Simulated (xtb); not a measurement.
xtb input (GFN1-xTB):

```bash
xtb mol.xyz --gfn 1 --sp --chrg 0 --uhf 1
```
mol.xyz:
```
11

C      1.91888981    -2.25485587     1.56721294
C      1.14785210    -1.34896913     0.93741953
C      0.43884800    -0.51600085     0.35837468
C     -0.32967613     0.38687152    -0.26941064
C     -1.02661763     1.20520647    -0.83921521
C     -1.85567057     2.18142605    -1.51544813
H      2.61082921    -2.87963713     1.01633734
H      1.86744570    -2.38270886     2.64126252
H     -1.81019266     2.05272465    -2.59955952
H     -2.90047276     2.08863141    -1.20784807
H     -1.52936317     3.19892094    -1.28379142
```

Output:

```
           -------------------------------------------------
          |                Calculation Setup                |
           -------------------------------------------------

           -------------------------------------------------
          |                 G F N 1 - x T B                 |
           -------------------------------------------------

        Reference                      10.1021/acs.jctc.7b00118
      * Hamiltonian:
        H0-scaling (s, p, d)           1.850000    2.250000    2.000000
        zeta-weighting                 0.000000
      * Dispersion:
        s8                             2.400000
        a1                             0.630000
        a2                             5.000000
        s9                             0.000000
      * Repulsion:
        kExp                           1.500000
        rExp                           1.000000
      * Coulomb:
        alpha                          2.000000
        third order                    atomic
        anisotropic                    false
      * Halogen bond correction:
        rad-scale                      1.300000
        damping                        0.440000

          ...................................................
          :                      SETUP                      :
          :.................................................:
          :  # basis functions                  34          :
          :  # atomic orbitals                  34          :
          :  # shells                           22          :
          :  # electrons                        29          :
          :  # halogen bonds                     0          :
          :  max. iterations                   250          :
          :  Hamiltonian                  GFN1-xTB          :
          :  restarted?                      false          :
          :  GBSA solvation                  false          :
          :  PC potential                    false          :
          :  electronic temp.          300.0000000     K    :
          :  accuracy                    1.0000000          :
          :  -> integral cutoff          0.2500000E+02      :
          :  -> integral neglect         0.1000000E-07      :
          :  -> SCF convergence          0.1000000E-05 Eh   :
          :  -> wf. convergence          0.2000000E-04 e    :
          :  Broyden damping             0.4000000          :
          :  net charge                          0          :
          :  unpaired electrons                  1          :
          ...................................................

 iter      E             dE          RMSdq      gap      omega  full diag
   1    -15.5631980 -0.155632E+02  0.100E+01    3.01       0.0  T
   2    -15.5727153 -0.951731E-02  0.601E+00    2.73       1.0  T
   3    -15.5594468  0.132684E-01  0.113E+00    3.01       1.0  T
   4    -15.5747836 -0.153368E-01  0.218E-01    2.80       1.0  T
   5    -15.5749991 -0.215496E-03  0.856E-02    2.82       1.0  T
   6    -15.5750537 -0.545819E-04  0.975E-03    2.81       3.1  T
   7    -15.5750545 -0.793512E-06  0.231E-03    2.81      13.0  T
   8    -15.5750545 -0.324993E-07  0.500E-04    2.81      60.4  T
   9    -15.5750545 -0.644985E-09  0.214E-04    2.81     141.2  T
  10    -15.5750545 -0.212752E-09  0.606E-05    2.81     497.6  T
  11    -15.5750545 -0.832401E-11  0.510E-06    2.81    5906.6  T

   *** convergence criteria satisfied after 11 iterations ***

         #    Occupation            Energy/Eh            Energy/eV
      -------------------------------------------------------------
         1        2.0000           -0.6537740             -17.7901
       ...           ...                  ...                  ...
         9        2.0000           -0.5393071             -14.6753
        10        2.0000           -0.5227838             -14.2257
        11        2.0000           -0.4962334             -13.5032
        12        2.0000           -0.4818443             -13.1117
        13        2.0000           -0.4449610             -12.1080
        14        2.0000           -0.4121413             -11.2149
        15        1.0000           -0.3541502              -9.6369 (HOMO)
        16                         -0.2509459              -6.8286 (LUMO)
        17                         -0.2154712              -5.8633
        18                         -0.1481021              -4.0301
        19                         -0.1128218              -3.0700
        20                         -0.1003195              -2.7298
       ...                                ...                  ...
        34                          1.5188409              41.3298
      -------------------------------------------------------------
                  HL-Gap            0.1032043 Eh            2.8083 eV
             Fermi-level           -0.3428469 Eh           -9.3293 eV

 SCC (total)                   0 d,  0 h,  0 min,  0.013 sec
 SCC setup                      ...        0 min,  0.000 sec (  1.452%)
 Dispersion                     ...        0 min,  0.000 sec (  0.854%)
 classical contributions        ...        0 min,  0.000 sec (  0.375%)
 integral evaluation            ...        0 min,  0.003 sec ( 23.723%)
 iterations                     ...        0 min,  0.005 sec ( 35.942%)
 molecular gradient             ...        0 min,  0.004 sec ( 34.449%)
 printout                       ...        0 min,  0.000 sec (  2.976%)

         :::::::::::::::::::::::::::::::::::::::::::::::::::::
         ::                     SUMMARY                     ::
         :::::::::::::::::::::::::::::::::::::::::::::::::::::
         :: total energy             -15.203406966460 Eh    ::
         :: gradient norm              0.014276301127 Eh/a0 ::
         :: HOMO-LUMO gap              2.808330628054 eV    ::
         ::.................................................::
         :: SCC energy               -15.575054537408 Eh    ::
         :: -> electrostatic           0.001457733321 Eh    ::
         :: repulsion energy           0.374808327163 Eh    ::
         :: dispersion energy         -0.003160756215 Eh    ::
         :: halogen bond corr.         0.000000000000 Eh    ::
         :: add. restraining           0.000000000000 Eh    ::
         :: total charge              -0.000000000000 e     ::
         :::::::::::::::::::::::::::::::::::::::::::::::::::::

           -------------------------------------------------
          |                Property Printout                |
           -------------------------------------------------

    * Orbital Energies and Occupations

         #    Occupation            Energy/Eh            Energy/eV
      -------------------------------------------------------------
         1        2.0000           -0.6537740             -17.7901
       ...           ...                  ...                  ...
         3        2.0000           -0.6351447             -17.2832
         4        2.0000           -0.6241100             -16.9829
         5        2.0000           -0.5864245             -15.9574
         6        2.0000           -0.5448394             -14.8258
         7        2.0000           -0.5443836             -14.8134
         8        2.0000           -0.5422778             -14.7561
         9        2.0000           -0.5393071             -14.6753
        10        2.0000           -0.5227838             -14.2257
        11        2.0000           -0.4962334             -13.5032
        12        2.0000           -0.4818443             -13.1117
        13        2.0000           -0.4449610             -12.1080
        14        2.0000           -0.4121413             -11.2149
        15        1.0000           -0.3541502              -9.6369 (HOMO)
Note: The following floating-point exceptions are signalling: IEEE_DENORMAL
normal termination of xtb
        16                         -0.2509459              -6.8286 (LUMO)
        17                         -0.2154712              -5.8633
        18                         -0.1481021              -4.0301
        19                         -0.1128218              -3.0700
        20                         -0.1003195              -2.7298
        21                         -0.0824048              -2.2423
        22                         -0.0734534              -1.9988
        23                         -0.0711293              -1.9355
        24                         -0.0631866              -1.7194
        25                          0.0584733               1.5911
        26                          0.2148428               5.8462
       ...                                ...                  ...
        34                          1.5188409              41.3298
      -------------------------------------------------------------
                  HL-Gap            0.1032043 Eh            2.8083 eV
             Fermi-level           -0.3428469 Eh           -9.3293 eV

  Mulliken/CM5 charges         n(s)   n(p)   n(d)
     1C    -0.08248 -0.17973   1.039  3.044  0.000
     2C    -0.00725 -0.01475   1.094  2.913  0.000
     3C    -0.03041 -0.03086   1.077  2.954  0.000
     4C    -0.02625 -0.02700   1.071  2.956  0.000
     5C    -0.03327 -0.04493   1.105  2.928  0.000
     6C    -0.05435 -0.19661   0.995  3.060  0.000
     7H     0.04559  0.09819   0.954  0.000  0.000
     8H     0.04558  0.09818   0.954  0.000  0.000
     9H     0.04653  0.09813   0.953  0.000  0.000
    10H     0.04779  0.09934   0.952  0.000  0.000
    11H     0.04851  0.10004   0.951  0.000  0.000

Wiberg/Mayer (AO) data.
largest (>0.10) Wiberg bond orders for each atom

 ---------------------------------------------------------------------------
     #   Z sym  total        # sym  WBO       # sym  WBO       # sym  WBO
 ---------------------------------------------------------------------------
     1   6 C    3.759 --     2 C    1.545     8 H    0.961     7 H    0.961
                             3 C    0.157
     2   6 C    3.974 --     3 C    2.240     1 C    1.545     5 C    0.172
     3   6 C    3.888 --     2 C    2.240     4 C    1.355     1 C    0.157
     4   6 C    3.988 --     5 C    2.505     3 C    1.355
     5   6 C    3.933 --     4 C    2.505     6 C    1.078     2 C    0.172
     6   6 C    3.995 --     5 C    1.078     9 H    0.964    10 H    0.961
                            11 H    0.960
     7   1 H    0.997 --     1 C    0.961
     8   1 H    0.997 --     1 C    0.961
     9   1 H    0.999 --     6 C    0.964
    10   1 H    0.998 --     6 C    0.961
    11   1 H    0.998 --     6 C    0.960
 ---------------------------------------------------------------------------

Topologies differ in total number of bonds
Writing topology from bond orders to xtbtopo.mol

 dipole moment from electron density (au)
     X       Y       Z
  -0.2707   0.3219  -0.2169  total (Debye):    1.203

           -------------------------------------------------
          | TOTAL ENERGY              -15.203406966460 Eh   |
          | GRADIENT NORM               0.014276301127 Eh/α |
          | HOMO-LUMO GAP               2.808330628054 eV   |
           -------------------------------------------------

------------------------------------------------------------------------
------------------------------------------------------------------------
 total:
 SCF:
```
